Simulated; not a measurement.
Values are calculated unless marked as measured or tabulated.
Problem. Numerical settings for neutral livermorium, [Rn] 5f14 6d10 7s2 7p4. Code: a radial shooting solver on a logarithmic mesh with Libxc functionals. Model: Dirac Kohn-Sham, PBE, spin-unpolarised, spherical densities, finite nucleus; open shells fill j = l - 1/2 first; Fermi nuclear charge, rms radius 6.12 fm (estimated from 0.836 A^(1/3) + 0.57 fm). The defaults (mesh step 0.008 in ln r, mesh end at 40 bohr or more with all orbitals vanishing there, Anderson mixing 0.5 over 9 steps, residual threshold near 1e-9 with the energy settled to 1e-9 hartree or 1e-11 of itself, here a cap of 50 iterations) give E = -52239.408 hartree and 7p3/2 at -3.583 eV in 14 iterations. Run on one thread of a shared host, so times are rough (Intel(R) Xeon(R) 6975P-C): 0.17 s of CPU time, 0.17 s wall, 14 iterations on 2440 mesh points. One setting is changed at a time: mesh step in ln r 0.012; mesh step in ln r 0.08; mesh step in ln r 0.003; mesh end (bohr) 2; mesh end (bohr) 12; residual threshold 0.001; residual threshold 1e-16; mixing 2.5; linear mixing, mixing 0.5; linear mixing, mixing 0.05; mixing history 2; iteration cap 5. Which runs fail to converge, and which converge to a wrong energy?

Solution. Not converged within the cap: mesh step in ln r 0.08; residual threshold 1e-16; linear mixing, mixing 0.05; iteration cap 5. Settled on a wrong energy, with an occupied level pushed above zero by the early mesh end: mesh end (bohr) 2 (+29.6 hartree). Apart from these: no run marked as converged misses the energy by more than 1 mhartree.
